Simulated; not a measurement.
Reactions of C3H8OS, SMILES `COCSC`.

Calculated with an electronic-structure code (gas phase, PBE0-D4/def2-TZVP geometries, no zero-point term in ΔE). CCSD(T)/CBS is the MP2 limit (def2-TZVPP, def2-QZVPP) plus CCSD(T) − MP2 in def2-TZVPP, frozen cores. This one scheme is used for every species. Functionals use def2-TZVPP. For Ga, Ge, Se outer-core shells are correlated without core-valence functions, which leaves a few kJ/mol of doubt a bond. Scalar relativity is left out up to krypton. Each species was taken in one conformer, which may not be the lowest.

```tsv
reaction	PBE-D4 (kcal/mol)	ωB97M-V (kcal/mol)	ωB97X-V (kcal/mol)	HF/CBS(def2) (kcal/mol)
`COCSC` + `[CH3][Ge]([OH])([OH])[OH]` → `C[O][Ge]([CH3])([OH])[OH]` + `COCS`	13.4	13.2	12.5	10.3
`COCSC` + `O[Si]1(F)CO1` → `CO[Si]1(F)CO1` + `COCS`	13.6	13.3	12.5	9.8
`COCSC` + `O[CH2][GaH2]` → `CO[CH2][GaH2]` + `CSCO`	-1.4	-1.3	-1.3	-2.0
`COCSC` + `[SiH3]S` → `CSCS[SiH3]` + CH₃OH	-3.9	-3.2	-2.3	0.9
`COCSC` + `[OH][GaH][SeH]` → `C[O][GaH][SeH]` + `CSCO`	4.4	4.6	4.4	3.4
`COCSC` + H₂ → dimethyl ether + CH₃SH	-8.4	-10.6	-10.8	-18.7
`COCSC` + `NBF` → `CSCB(N)F` + CH₃OH	-14.5	-15.8	-14.9	-15.0
```

Give the CCSD(T)/CBS values in the same order. (Best estimate.)

The program gave: 13.7, 14.0, -1.4, -4.5, 4.5, -10.3, -16.3 kcal/mol.

Largest T1 diagnostic: 0.013, for `C[O][GaH][SeH]`.

Wall-clock times of runs on species here: PBE0-D4/def2-TZVP vibrational analysis (15 runs), 0.15 s to 3.3 min each. They ran on 2 to 4 threads of various AMD EPYC, Arm Neoverse and Intel Xeon processors (where recorded). Some shared hosts; development build.
